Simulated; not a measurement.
Reactions of CH₇ClOSi₂ (`O[SiH2]C([SiH3])Cl`).

Program: an electronic-structure code. Geometries: PBE0-D4/def2-TZVP. ΔE: electronic, gas phase. CCSD(T)/CBS adds triple-zeta CCSD(T) − MP2 to the extrapolated MP2 energy (def2 sets, frozen cores). DFT in def2-TZVPP. B3LYP here is the variant with VWN-RPA as its local correlation; programs differ in this. For Br outer-core shells are correlated without core-valence functions, which leaves a few kJ/mol of doubt a bond. Scalar relativity is left out up to krypton. Each species was taken in one conformer, which may not be the lowest.

| reaction | CCSD(T)/CBS(def2) (kcal/mol) |
| --- | --- |
| `O[SiH2]C([SiH3])Cl` + `NC(O)(O)F` → `NC(O)(F)[SiH2]O` + `OC([SiH3])Cl` | 24.5 |
| `O[SiH2]C([SiH3])Cl` → `O[SiH2][SiH2]CCl` | 4.9 |
| `O[SiH2]C([SiH3])Cl` → `[SiH3]CO[SiH2]Cl` | -14.9 |
| `O[SiH2]C([SiH3])Cl` + HBr → `[SiH3]C(Cl)Br` + silanol | ? |

Problem. Fill in the missing values. (Best estimate.)

Solution. The program gave: `O[SiH2]C([SiH3])Cl` + HBr → `[SiH3]C(Cl)Br` + silanol: +17.9 kcal/mol.

Largest T1 diagnostic: 0.012, for `NC(O)(F)[SiH2]O`.

Wall-clock times of runs on species here (2 to 12 atoms): PBE0-D4/def2-TZVPP single point (9 runs), 0.5 to 8 s each; CCSD(T)/def2-TZVPP single point (9 runs), 0.89 s to 7.6 min each. They ran on 2 to 4 threads of various AMD EPYC, Arm Neoverse and Intel Xeon processors (where recorded). Some hosts were shared, and the program was a development build.
